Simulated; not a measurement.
One start relaxed at several levels (unnamed code in def2-SVP; the program runs unrestricted): cyclohexasilane, multiplicity 3.

```xyz
18

Si    -1.2978     1.3436    -1.2112
Si     0.7747     2.0740    -0.4677
Si     2.1823     0.2937    -0.1793
Si     1.2970    -1.3481     1.2196
Si    -0.7731    -2.0588     0.4468
Si    -2.2025    -0.3113     0.1799
H     -1.1279     0.7633    -2.5658
H     -2.2340     2.4656    -1.4728
H      1.3273     3.1676    -1.2828
H      0.5569     2.7172     0.8622
H      2.4840    -0.3369    -1.5036
H      3.5967     0.6684     0.2241
H      2.2560    -2.4628     1.5058
H      1.0977    -0.7411     2.5973
H     -1.3421    -3.1617     1.2513
H     -0.5571    -2.7022    -0.8510
H     -2.4765     0.3494     1.4676
H     -3.5617    -0.7201    -0.2208
```
Charge 0, spin multiplicity 3.

Bonds are judged by distance (1.2 times the sum of covalent radii, 1.32 for bridging hydrogen, 1.5 where pieces are held stiffly; atoms across a flat four-ring of two O, N, S or halogen bridges, and doubly bridged s-block atoms, are not joined).

The multiplicity alone is fixed; the levels may sit in different spatial states.

```csv
level,first stationary point,lowering from it (kcal/mol),final structure,point group,Si–Si bonds (Å),Si–H bonds (Å),lowest mode (cm⁻¹),"rough cost (core-s, shared machine)"
PBE,minimum,0.0,[SiH2][SiH2][SiH2][SiH2][SiH2][SiH2],C1,2.341 to 2.371,1.507 to 1.512,36,1000
r2SCAN,minimum,0.0,[SiH2][SiH2][SiH2][SiH2][SiH2][SiH2],C1,2.331 to 2.361,1.495 to 1.501,42,3000
PBE0,minimum,0.0,[SiH2][SiH2][SiH2][SiH2][SiH2][SiH2],C1,___,___,39,3000
```

Estimate the withheld PBE0 entries.


- PBE0, Si–Si bonds (Å): 2.333 to 2.360
- PBE0, Si–H bonds (Å): 1.495 to 1.500

At the end point <S²> = 2.01.
PBE: At this level the state lies 69.9 kcal/mol above the end found at multiplicity 1.
r2SCAN: At this level the state lies 67.9 kcal/mol above the end found at multiplicity 1.
PBE0: At this level the state lies 70.7 kcal/mol above the end found at multiplicity 1.
